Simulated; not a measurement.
Job for the program: R-PBE/def2-TZVPP on AsBH6 (SMILES B.[AsH3]), atoms moved off the minimum.

Input:
```yaml
crystal:
  periodic: [false, false, false]
  atoms:
    - {symbol: B, position_ang: [0.44959407, 1.40156006, 0.89077510]}
    - {symbol: H, position_ang: [1.70536900, 1.10710345, 1.04392093]}
    - {symbol: H, position_ang: [0.16298089, 2.31346910, 0.31873903]}
    - {symbol: H, position_ang: [-0.26587274, 1.32668083, 1.97912500]}
    - {symbol: As, position_ang: [-0.10544160, -0.25987914, -0.17271497]}
    - {symbol: H, position_ang: [0.54028285, -0.50862624, -1.57134441]}
    - {symbol: H, position_ang: [-1.58579167, -0.47253099, -0.56371147]}
    - {symbol: H, position_ang: [-0.00825486, -1.70804917, 0.35626124]}
basis:
  gaussian:
    orbitals: def2-TZVPP
hamiltonian:
  xc: {name: PBE}
scf: {lower_state_search: off}
output: {forces: true}
```

It printed:

```
WARN dft: RAYON_NUM_THREADS=1 ignored (pool sized by the plan → 1); use --threads N
Functional definition: PBE
these checks for a lower state are left out or cut short: stability, starts, cluster_reference, orbital_swaps, neighbouring_geometries, increment
integrals: 0.06 GiB planned
896 factors; their error is unknown
mean field: 0.52 GiB planned
mean field evaluation 1: about -61597.6566 eV, gradient 4.6e1 eV
mean field evaluation 2: about -61584.0191 eV, gradient 7.3e1 eV
mean field evaluation 4: about -61603.6681 eV, gradient 3.1e0 eV
mean field evaluation 8: about -61603.7094 eV, gradient 2.7e-2 eV
mean field evaluation 16: about -61603.7015 eV, gradient 5.0e-4 eV
mean field -61603.70151113 eV, -2263.8942740454 hartree, gradient 6.2e-6 eV, S^2 0.000000; 0 other end points of the search recorded, 0 dependent functions left out
the calculation of the forces begins
reference -61603.70155472 eV, -2263.8942756472 hartree; 22, 22 occupied and 141, 141 virtual orbitals, 896 factors
Total energy: -61603.70155472 eV, -2263.8942756472 hartree
Atom 0 at     0.449594     1.401560     0.890775 Å, force     1.165012    -2.442398     3.094859 eV/Å
Atom 1 at     1.705369     1.107103     1.043921 Å, force    -1.370962     0.503545    -0.106244 eV/Å
Atom 2 at     0.162981     2.313469     0.318739 Å, force    -0.479260     1.924480    -1.673344 eV/Å
Atom 3 at    -0.265873     1.326681     1.979125 Å, force     0.918466    -0.186768    -1.194388 eV/Å
Atom 4 at    -0.105442    -0.259879    -0.172715 Å, force    -0.573378    -0.632953    -0.654756 eV/Å
Atom 5 at     0.540283    -0.508626    -1.571344 Å, force    -0.280731     0.089496     0.559163 eV/Å
Atom 6 at    -1.585792    -0.472531    -0.563711 Å, force     0.313734     0.246669    -0.074719 eV/Å
Atom 7 at    -0.008255    -1.708049     0.356261 Å, force     0.307118     0.497929     0.049429 eV/Å
Dipole moment:    -0.204321    -0.583482    -0.426449 e Å
Checks for a lower state left out: stability, starts, cluster_reference, orbital_swaps, neighbouring_geometries, increment
```

The calculation finished and met its thresholds.

Cost: very roughly 3 core-seconds.
